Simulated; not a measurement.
Start from `CC(C)[NH][GaH][F]` and change one atom or group to get `CC(C)[NH][Al]([F])[F]`.

PBE0-D4/def2-TZVP geometries, multiplicity 1. Each molecule was computed in one conformer, which needn't be the lowest.

Scalar relativity is left out up to krypton.

```json
{"property": "LUMO energy (PBE/def2-TZVPP) / eV", "`CC(C)[NH][GaH][F]`": "-1.25"}
{"property": "size of the dipole moment (PBE/def2-TZVPP) / D", "`CC(C)[NH][GaH][F]`": "3.00"}
{"property": "HOMO–LUMO gap (B3LYP/def2-TZVPP) / eV", "`CC(C)[NH][GaH][F]`": "6.04"}
{"property": "HOMO–LUMO gap (PBE0/def2-TZVPP) / eV", "`CC(C)[NH][GaH][F]`": "6.52"}
{"property": "LUMO energy (B3LYP/def2-TZVPP) / eV", "`CC(C)[NH][GaH][F]`": "-0.77"}
{"property": "LUMO energy (PBE0/def2-TZVPP) / eV", "`CC(C)[NH][GaH][F]`": "-0.49"}
```

**Question.** Give the same properties after the change, and the shifts. (An estimate is asked.)

**Answer.** Computed: 
```csv
property,`CC(C)[NH][Al]([F])[F]`,shift
LUMO energy (PBE/def2-TZVPP) / eV,-1.39,-0.14
size of the dipole moment (PBE/def2-TZVPP) / D,2.76,-0.24
HOMO–LUMO gap (B3LYP/def2-TZVPP) / eV,6.17,0.13
HOMO–LUMO gap (PBE0/def2-TZVPP) / eV,6.72,0.20
LUMO energy (B3LYP/def2-TZVPP) / eV,-0.85,-0.08
LUMO energy (PBE0/def2-TZVPP) / eV,-0.52,-0.03
```

Dipoles are sizes alone; their direction can turn.

B3LYP here is the variant with VWN-RPA as its local correlation; programs differ in this.

Positive LUMOs are unbound, so they and the gaps depend on the basis.

Wall-clock times of runs on species here (15 atoms): PBE0-D4/def2-TZVPP single point (2 runs), 2.7 to 12 s each; PBE0-D4/def2-TZVP relaxation (2 runs), 27 to 41 s each. They ran on one NVIDIA H100 GPU, with 2 threads of AMD EPYC 7R13. The hosts and some GPUs were shared, and the program was a development build.
